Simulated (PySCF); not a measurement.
Some computed properties have been withheld. Give your best values.

AlMe2(acac), C₇H₁₃AlO₂.
SMILES: `CC1=CC(C)=[O]->[Al]([CH3])([CH3])[O]1`

```json
{"property": "point group", "level": "PBE0-D3(BJ)/def2-SVP", "value": "?"}
{"property": "rotational constants A, B, C", "level": "PBE0-D3(BJ)/def2-SVP", "value": "1.261, 0.961, 0.697 GHz"}
{"property": "dipole moment", "level": "CAM-B3LYP/def2-SVPD", "value": "?"}
{"property": "HOMO energy", "level": "CAM-B3LYP/def2-SVPD", "value": "-8.05 eV"}
{"property": "LUMO energy", "level": "CAM-B3LYP/def2-SVPD", "value": "-0.84 eV"}
{"property": "lowest singlet excitation", "level": "TDDFT CAM-B3LYP/def2-SVPD", "value": "4.43 eV (280 nm, f = 0.112)"}
{"property": "strongest line among the 15 lowest singlet transitions", "level": "TDDFT CAM-B3LYP/def2-SVPD", "value": "S3 at 5.44 eV (228 nm, f = 0.189)"}
{"property": "lowest triplet excitation (Tamm–Dancoff)", "level": "TDA CAM-B3LYP/def2-SVPD", "value": "3.10 eV"}
{"property": "static isotropic polarisability", "level": "CAM-B3LYP/def2-SVPD", "value": "117.0 au"}
{"property": "electronic spatial extent ⟨r²⟩ about the centre of nuclear charge", "level": "CAM-B3LYP/def2-SVPD", "value": "?"}
{"property": "13C chemical shifts (computed TMS as zero) by class", "level": "GIAO B3LYP/pcSseg-1 (pcSseg-2 on Al)", "value": "199.5 (2 C), 105.5 (1 C), 28.5 (2 C), -12.8 (2 C) ppm"}
{"property": "1H chemical shifts (computed TMS as zero) by class", "level": "GIAO B3LYP/pcSseg-1 (pcSseg-2 on Al)", "value": "5.30 (1 H), 2.01 (6 H), -0.79 (6 H) ppm"}
{"property": "isotropic shieldings of nuclei other than C and H, by class", "level": "GIAO B3LYP/pcSseg-1 (pcSseg-2 on Al)", "value": "16 (2 O), 405 (1 Al) ppm"}
```

The electronic properties come from PySCF, for the isolated species, density fitting. NMR classes are plain means over equivalent atoms (diastereotopic ones count apart unless rotation or inversion swaps them), as if these changed places fast; in this geometry the members of some classes differ.

Task: What is the point group?

Result: C2.

Task: What is the dipole moment?

Result: 4.57 D.

Task: Give the electronic spatial extent ⟨r²⟩ about the centre of nuclear charge.

Result: 1908 bohr².

The vertical singlet–triplet gap S1 − T1 is 1.33 eV (TDDFT singlet less Tamm–Dancoff triplet; S1: HOMO→LUMO, weight 0.94; T1: HOMO→LUMO, weight 0.56, beside HOMO−1→LUMO, weight 0.43). The polarisability is 17.34 Å³ as a volume (1 au = 0.148185 Å³), or 1.39 au for each of the 84 electrons. With B = h/(8π²I), that is 505.379 GHz u Å² over I, the principal moments of inertia are 400.8, 525.8 and 725.1 u Å² (most abundant isotopes). Point group C2 permits a dipole; with 4.57 D the species has a pure rotational spectrum. The 15 singlets span 4.43 to 8.06 eV, and their oscillator strengths add up to 0.76. The dipole matches unit charges of opposite sign 0.95 Å apart (1 e·Å = 4.8032 D).

For the geometry optimisation (PBE0-D3(BJ)/def2-SVP), time: 1.8 min wall, 4.5 min CPU; peak memory 1.1 GiB. Hardware: an Intel Xeon 6975P-C with 2 threads, on a shared host.

One conformer stands for the species.
